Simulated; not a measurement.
Values are calculated unless marked as measured or tabulated.
Pt65+, 13 electrons, occupied as [Ne] 3s2 4f1 (not the ground configuration).

Code: a radial shooting solver on a logarithmic mesh with Libxc functionals. Model: Dirac Kohn-Sham, LDA (Slater exchange, Perdew-Zunger correlation), spin-unpolarised, spherical densities, point nucleus; open shells fill j = l - 1/2 first.

Energy parts (eV):
part                      energy
total                 -358637.42
kinetic                425007.74
electron-nucleus      -808764.18
Hartree                 29171.75
exchange-correlation    -4052.73

Orbitals (lengths in bohr, moments of r in powers of bohr; <r^-3> diverges for s and p1/2; r(90%) holds 90 % of the orbital's charge):
[
 {"orbital": "1s1/2", "occ.": "2", "eigenvalue (eV)": "-84015.30", "<r^-3>": "-", "<r^4>": "4.507e-07", "r(90%)": "0.0313"},
 {"orbital": "2s1/2", "occ.": "2", "eigenvalue (eV)": "-19179.04", "<r^-3>": "-", "<r^4>": "0.00006179", "r(90%)": "0.111"},
 {"orbital": "2p1/2", "occ.": "2", "eigenvalue (eV)": "-18695.72", "<r^-3>": "-", "<r^4>": "0.00003641", "r(90%)": "0.0967"},
 {"orbital": "2p3/2", "occ.": "4", "eigenvalue (eV)": "-16913.40", "<r^-3>": "20270", "<r^4>": "0.00005478", "r(90%)": "0.107"},
 {"orbital": "3s1/2", "occ.": "2", "eigenvalue (eV)": "-7820.541", "<r^-3>": "-", "<r^4>": "0.001648", "r(90%)": "0.250"},
 {"orbital": "3p1/2", "occ.": "0", "eigenvalue (eV)": "-7648.358", "<r^-3>": "-", "<r^4>": "0.001361", "r(90%)": "0.239"},
 {"orbital": "3p3/2", "occ.": "0", "eigenvalue (eV)": "-7164.981", "<r^-3>": "5853", "<r^4>": "0.001771", "r(90%)": "0.255"},
 {"orbital": "3d3/2", "occ.": "0", "eigenvalue (eV)": "-6947.383", "<r^-3>": "1062", "<r^4>": "0.001017", "r(90%)": "0.223"},
 {"orbital": "3d5/2", "occ.": "0", "eigenvalue (eV)": "-6832.938", "<r^-3>": "886.5", "<r^4>": "0.001103", "r(90%)": "0.228"},
 {"orbital": "4s1/2", "occ.": "0", "eigenvalue (eV)": "-4189.779", "<r^-3>": "-", "<r^4>": "0.01784", "r(90%)": "0.448"},
 {"orbital": "4f5/2", "occ.": "1", "eigenvalue (eV)": "-3729.012", "<r^-3>": "121.9", "<r^4>": "0.009053", "r(90%)": "0.384"},
 {"orbital": "4f7/2", "occ.": "0", "eigenvalue (eV)": "-3709.033", "<r^-3>": "116.4", "<r^4>": "0.009317", "r(90%)": "0.387"},
 {"orbital": "5f5/2", "occ.": "0", "eigenvalue (eV)": "-2369.454", "<r^-3>": "62.83", "<r^4>": "0.08653", "r(90%)": "0.668"},
 {"orbital": "5f7/2", "occ.": "0", "eigenvalue (eV)": "-2359.217", "<r^-3>": "59.71", "<r^4>": "0.08831", "r(90%)": "0.671"}
]

The highest occupied level is 4f5/2 at -3729.0 eV. The configuration is held as typed, so some empty levels lie below it. Summed over all electrons, <r^2> = 0.1876 bohr^2, which gives a Langevin (diamagnetic) susceptibility term of -0.149 x 10^-6 cm^3/mol.

Run time: the run behind this took 0.07 s of wall time on one thread (processor not recorded).
